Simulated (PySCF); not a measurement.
Caution: the highest occupied level lies above zero, a sign of self-interaction error and of too few diffuse functions. This triplet is an excited state, 1.09 eV above the relaxed singlet at the level frozen-core CCSD(T)/aug-cc-pVTZ.

B3LYP has the VWN-RPA correlation part, as in Gaussian. 

Cartesian coordinates (Å):
```xyz
4

O     -0.9847     0.1330     0.3953
Al     0.6288     0.5909    -0.2181
H     -1.5111    -0.3079    -0.2747
H      1.8671    -0.4160     0.0975
```
Charge -1, spin multiplicity 3.

Predict the highest occupied spin orbital and total energy from B3LYP-D3(BJ)/def2-TZVPD (PySCF).


```yaml
highest_occupied_spin_orbital: 1.85 eV
total_energy: -318.9210 Ha
```
